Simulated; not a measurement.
At, configuration [Hg] 6p5 (the NIST ground configuration).

Calculated with a radial shooting solver on a logarithmic mesh with Libxc functionals: scalar-relativistic Kohn-Sham, PBE, spin-unpolarised, spherical densities, finite nucleus; Fermi nuclear charge, rms radius 5.5391 fm.

Energy parts (hartree):
| part | energy |
|---|---|
| total | -22859.9371 |
| kinetic | 26097.2686 |
| electron-nucleus | -57264.1911 |
| Hartree | 8718.0119 |
| exchange-correlation | -411.0266 |

Orbitals (lengths in bohr, moments of r in powers of bohr; r(90%) holds 90 % of the orbital's charge):
| orbital | occ. | eigenvalue (hartree) | <r> | r(90%) |
|---|---|---|---|---|
| 1s | 2 | -3522.685 | 0.01529 | 0.0281 |
| 2s | 2 | -638.6926 | 0.06431 | 0.100 |
| 2p | 6 | -543.4470 | 0.05883 | 0.0961 |
| 3s | 2 | -155.8398 | 0.1659 | 0.243 |
| 3p | 6 | -128.8023 | 0.1685 | 0.252 |
| 3d | 10 | -102.4237 | 0.1528 | 0.237 |
| 4s | 2 | -36.70258 | 0.3633 | 0.520 |
| 4p | 6 | -27.84356 | 0.3884 | 0.562 |
| 4d | 10 | -17.96028 | 0.4064 | 0.603 |
| 4f | 14 | -7.14841 | 0.4177 | 0.657 |
| 5s | 2 | -6.84794 | 0.7888 | 1.12 |
| 5p | 6 | -4.29388 | 0.8950 | 1.28 |
| 5d | 10 | -1.45648 | 1.123 | 1.67 |
| 6s | 2 | -0.71103 | 1.954 | 2.83 |
| 6p | 5 | -0.24508 | 2.635 | 3.95 |

The highest occupied level is 6p at -6.669 eV. Summed over all electrons, <r^2> = 76.53 bohr^2, which gives a Langevin (diamagnetic) susceptibility term of -60.6 x 10^-6 cm^3/mol. The density falls to 0.001 e/bohr^3 at r = 4.66 bohr. The electron density at the nucleus is 3.807e+06 e/bohr^3 (large components only).

Cost: the run behind this took 0.16 s (wall time) on one thread (processor not recorded).
